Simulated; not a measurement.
The aim was a calculation of C$_{4}$H$_{9}$O, doublet, at a GFN2-xTB geometry with MP2/STO-3G run with an electronic-structure code.

The input:
Input:
```yaml
crystal:
  periodic: [false, false, false]
  atoms:
    - {symbol: C, position: [1.10185095, 0.08952401, -1.00660030]}
    - {symbol: C, position_ang: [0.01772599, -0.03721019, 0.14273398]}
    - {symbol: C, position_ang: [-1.00138603, -1.09986115, -0.33556832]}
    - {symbol: C, position_ang: [-0.65591332, 1.35163878, 0.26062417]}
    - {symbol: O, position_ang: [0.67474315, -0.39270925, 1.22380168]}
    - {symbol: H, position_ang: [0.60190441, 0.38294788, -1.92343626]}
    - {symbol: H, position_ang: [1.83273200, 0.83483806, -0.71033671]}
    - {symbol: H, position_ang: [1.59232464, -0.87111037, -1.12521481]}
    - {symbol: H, position_ang: [-1.45005469, -0.80729159, -1.28040919]}
    - {symbol: H, position_ang: [-1.77800021, -1.19526956, 0.41962203]}
    - {symbol: H, position_ang: [-0.51269828, -2.06411339, -0.44549336]}
    - {symbol: H, position_ang: [0.07364055, 2.09659039, 0.56636893]}
    - {symbol: H, position_ang: [-1.10446738, 1.64502156, -0.68401894]}
    - {symbol: H, position_ang: [-1.42699176, 1.29551237, 1.02536770]}
basis:
  gaussian:
    orbitals: STO-3G
magnetization: {spin_polarized: true, initial_magnetization: 1}
correlation: {method: mp2}
```

What the program printed (banner, timings and long lists left out):

```
Error: invalid value for `crystal.atoms`: an atom of a molecule in open space has symbol and position_ang alone
```

Q: Why isn't this the intended calculation, and what should change?

A: position was typed without its unit. The program stops before any SCF cycle: `Error: invalid value for 'crystal.atoms': an atom of a molecule in open space has symbol and position_ang alone`. Mend: position_ang.
```diff
   atoms:
-    - {symbol: C, position: [1.10185095, 0.08952401, -1.00660030]}
+    - {symbol: C, position_ang: [1.10185095, 0.08952401, -1.00660030]}
```
The mended run converges to -228.90887 Eh.
